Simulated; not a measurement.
A set of 12 reactions (group exchange), with CCSD(T)/CBS values in kJ/mol:

| reaction | ΔE |
| --- | --- |
| `C[SiH2][SiH2]Br` + `C=C=CC` → `CC=C=CC` + `[SiH3][SiH2]Br` | 34.9 |
| `CN[AsH]C` + SiH₄ → `C[AsH][SiH3]` + CH₃NH₂ | -52.9 |
| `[CH3][Al]([NH2])[Br]` + CH₄ → `[CH3][Al]([CH3])[NH2]` + HBr | 180.7 |
| `C=C[Si](Cl)(Cl)Cl` + `CCS[SiH2]Cl` → `Cl[SiH2]S[Si](Cl)(Cl)Cl` + `C=CCC` | -63.1 |
| `C=CCO[SiH3]` + `CCCl` → `C=CCCCl` + `CO[SiH3]` | 7.3 |
| `B[O][Ga]([Cl])[O][SiH3]` + `C=CCI` → `BC(=C)CI` + `[OH][Ga]([Cl])[O][SiH3]` | 108.4 |
| `N[SiH](F)[CH2][AlH2]` + SiH₄ → `F[SiH]([SiH3])[CH2][AlH2]` + NH₃ | 96.4 |
| `N=C[SiH2]CBr` + `C=C[SiH2]N` → `N=C[SiH2][SiH2]N` + `C=CCBr` | 20.2 |
| `C=[CH][SnH2][CH]=C` + `CC(C)(C)Cl` → `C=[CH][SnH2][Cl]` + `C=CC(C)(C)C` | -127.1 |
| `C[CH2][In]([Cl])[Cl]` + `CCS` → `CCCCS` + `[Cl][InH][Cl]` | 27.3 |
| `C#C[O][AlH][CH3]` + SiH₄ → `[CH3][AlH][SiH3]` + `C#CO` | 161.6 |
| `B[SiH2]C(O)F` + `CC(C)Cl` → `C[SiH2]C(O)F` + `BC(C)Cl` | -67.0 |

Calculated with an electronic-structure code (gas phase, PBE0-D4/def2-TZVP geometries, no zero-point term in ΔE). CCSD(T)/CBS adds triple-zeta CCSD(T) − MP2 to the extrapolated MP2 energy (def2 sets, frozen cores). This one scheme is used for every species. Functionals use def2-TZVPP. B3LYP here is the variant with VWN-RPA as its local correlation; programs differ in this. Elements past krypton have def2 core potentials. For As, Br, Ga, I, In, Sn outer-core shells are correlated without core-valence functions, which leaves a few kJ/mol of doubt a bond. Scalar relativity is left out up to krypton. Each species was taken in one conformer, which may not be the lowest. Close contacts that the SMILES don't draw, and that count in the energies: Al···F 2.03 Å in `N[SiH](F)[CH2][AlH2]`; Cl···B 2.13 Å in `BC(C)Cl`.

Problem. Give the mean, mean absolute and largest difference (level minus CCSD(T)/CBS, kJ/mol) for: PBE0-D4, B3LYP-D4, ωB97X-V, B2PLYP, PBE, B3LYP, HF/def2-TZVPP, MP2/def2-TZVPP, CCSD/def2-TZVPP, CCSD(T)/def2-TZVPP, HF/def2-QZVPP, HF/CBS(def2), MP2/CBS(def2), CCSD/CBS(def2). (Estimate.)

Solution. The program gave:
```csv
level,mean,mean absolute,largest
PBE0-D4,-6.0,6.1,-16.0
B3LYP-D4,-0.2,2.3,-6.0
ωB97X-V,-0.5,2.9,-9.2
B2PLYP,1.9,3.3,8.1
PBE,-6.6,7.9,-20.8
B3LYP,1.0,3.5,6.9
HF/def2-TZVPP,6.7,12.8,24.8
MP2/def2-TZVPP,1.9,4.4,11.4
CCSD/def2-TZVPP,1.4,2.7,5.7
CCSD(T)/def2-TZVPP,0.6,2.1,5.1
HF/def2-QZVPP,7.0,13.3,26.2
HF/CBS(def2),7.0,13.4,26.3
MP2/CBS(def2),1.3,5.1,11.6
CCSD/CBS(def2),0.8,1.8,5.1
```

The largest T1 diagnostic in the set is 0.014, for `B[O][Ga]([Cl])[O][SiH3]` (customary mark 0.02).

CCSD(T)/CBS is a level of theory with its own doubt, and the functionals carry their triple-zeta basis error, so these figures describe this set and don't rank the functionals.

Wall times of runs on species here (2 to 18 atoms): PBE0-D4/def2-TZVPP single point (46 runs), 0.25 to 12 s each on 2 to 4 threads, plus one NVIDIA H100 GPU for 3 of the runs; wB97X-V/def2-TZVPP single point (46 runs), 0.75 to 33 s each on 2 to 4 threads, plus one NVIDIA H100 GPU for 3 of the runs; PBE0-D4/def2-TZVP relaxation (46 runs), 0.85 s to 2.2 min each on 2 to 4 threads, plus one NVIDIA H100 GPU for 6 of the runs; PBE0-D4/def2-TZVP vibrational analysis (32 runs), 1.7 s to 5.3 min each on 2 to 4 threads, plus one NVIDIA H100 GPU for 2 of the runs. They ran on various AMD EPYC, Arm Neoverse and Intel Xeon processors (where recorded). Some hosts and some GPUs were shared with other jobs. The program was a development build.
